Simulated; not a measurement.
**Reading a saddle point**

A first-order saddle point of C2H7GaS, closed shell, PBE0-D4/def2-TZVP, with one imaginary mode of 1507i cm⁻¹:

```tsv
atom	x (Å)	y (Å)	z (Å)
Ga1	-0.6948	0.1043	1.6313
C2	0.5918	-0.3546	-0.0751
C3	-0.2172	-0.0311	-1.3234
S4	0.4413	1.7818	2.2137
H5	0.7853	0.7279	0.8700
H6	-1.8834	-0.8814	1.7133
H7	1.6491	-0.0945	-0.2228
H8	0.6231	-1.4285	0.1508
H9	-1.2489	-0.3879	-1.2484
H10	-0.2586	1.0487	-1.4881
H11	0.2122	-0.4845	-2.2211
```

Basis: def2-TZVPP and def2-QZVPP; cores frozen in the correlated methods. Filled d shells of the heavier atoms are correlated. The def2 sets are not built for correlating such inner shells, so the correlated values are less sure here. Extrapolation: Hartree–Fock as exp(−7.88 √X), correlation as X^−2.97.

Task: Which contacts change along the imaginary mode, and what lies on either side? (A judgement: the text doesn't fix the answer.)

Result: Computed: The step is C₂H₇GaS ([CH3][CH2][GaH][SH]) → GaHS ([S][GaH]) + C₂H₆ (CC), with the molecules in contact on both sides. Shortening one way: C2–H5; lengthening the same way: Ga1–C2, S4–H5.
```
  pair  one side (Å)  saddle (Å)  other side (Å)
 C2–H5          3.31        1.45            1.09
Ga1–C2          1.97        2.19            3.43
 S4–H5          1.34        1.74            3.46
```

Task: Which side is lower, and how far does the saddle lie above each? (An estimate is asked for; the value comes from the calculation.)

Result: The calculation gives: The side with Ga1–C2, S4–H5 short is lower by 10.52 kcal/mol; the saddle lies 50.35 kcal/mol above it and 39.83 kcal/mol above the other (CCSD(T) at an estimated basis limit (MP2 extrapolated from triple and quadruple zeta, plus CCSD(T) − MP2 in triple zeta); electronic energies).

T1 diagnostic: at most 0.017. The start structure is not quite a true minimum (one mode of 26i cm⁻¹).

Labels in which every atom is bracketed show which atoms are joined, not bond orders.

For scale, one of the runs: CCSD(T)/def2-TZVPP, 250 basis functions, launched by `dft run in.yaml --threads 8 --pin off --events-out ev --progress --plain --max-ram 19148MiB`. Time: 64 s of wall clock on 8 CPU threads of an Intel Xeon Platinum 8259CL; the host was shared. Peak host memory: 5.2 GiB.
